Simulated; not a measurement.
Values are calculated unless marked as measured or tabulated.
Isoelectronic series with 2 electrons, each ion in its NIST ground configuration. Code: a radial shooting solver on a logarithmic mesh with Libxc functionals. Model: scalar-relativistic Kohn-Sham, PBE, spin-polarised, spherical densities, point nucleus. Total energies (hartree) and mean radii <r> (bohr):

ion    configuration  E (hartree)       1s
Eu61+           [He]   -4161.0739  0.02219
Tb63+           [He]   -4448.9748  0.02139
Ho65+           [He]   -4748.5749  0.02063
Tm67+           [He]   -5060.1988  0.01990
Lu69+           [He]   -5384.1974  0.01922
Ta71+           [He]   -5720.9498  0.01856
Re73+           [He]   -6070.8669  0.01794
Ir75+           [He]   -6434.3945  0.01735
Au77+           [He]   -6812.0174  0.01678
Tl79+           [He]   -7204.2637  0.01623
Bi81+           [He]   -7611.7107  0.01571
At83+           [He]   -8034.9903  0.01520
Fr85+           [He]   -8474.7972  0.01472
Ac87+           [He]   -8931.8965  0.01425

Run times: 14 timed runs behind this needed 0.04 to 0.05 s of wall time each (median 0.04 s), on one thread (processor not recorded).
